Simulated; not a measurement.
Values are calculated unless marked as measured or tabulated.
The lawrencium ion Lr14+, configuration [Hg] 5f8 6p1. Code: a radial shooting solver on a logarithmic mesh with Libxc functionals. Model: Dirac Kohn-Sham, exchange-only PBE, spin-unpolarised, spherical densities, finite nucleus; open shells fill j = l - 1/2 first; Fermi nuclear charge, rms radius 5.95 fm (estimated from 0.836 A^(1/3) + 0.57 fm).

Normalised radial functions P(r) = r R(r) (large component), r in bohr:

```
   r/bohr * 5p3/2 (the largest magnitude, 1.54, reaches the edge; | marks zero)
 0.002346                             *
 0.002688                             *
 0.003104                             |*
 0.003585                             |*
  0.00414                             |*
 0.004743                             |*
 0.005477                             | *
 0.006326                             | *
 0.007306                             | *
 0.008437                             |  *
 0.009666                             |   *
  0.01116                             |   *
  0.01289                             |    *
  0.01489                             |     *
  0.01706                             |      *
   0.0197                             |       *
  0.02275                             |       *
  0.02628                             |       *
  0.03035                             |       *
  0.03477                             |      *
  0.04015                             |     *
  0.04637                             |  *
  0.05355                             *
  0.06135                          *  |
  0.07085                      *      |
  0.08183                   *         |
   0.0945                  *          |
   0.1091                  *          |
    0.125                     *       |
   0.1444                           * |
   0.1668                             |   *
   0.1926                             |          *
   0.2207                             |              *
   0.2548                             |               *
   0.2943                             |          *
   0.3399                             |  *
   0.3925                     *       |
   0.4497           *                 |
   0.5194    *                        |
   0.5998  *                          |
   0.6927    *                        |
   0.7936         *                   |
   0.9166               *             |
    1.059                     *       |
    1.222                         *   |
    1.412                           * |
    1.617                            *|
    1.868                             *
    2.157                             *
    2.491                             *
    2.854                             *
    3.297                             *
    3.807                             *
```

5p3/2: eigenvalue -550.20 eV, 3 radial nodes at r = 0.0543, 0.152, 0.353 bohr, <r> = 0.624 bohr, 90 % of the charge inside 0.883 bohr.

Run time: the run behind this took 0.17 s (wall time) on one thread (processor not recorded).
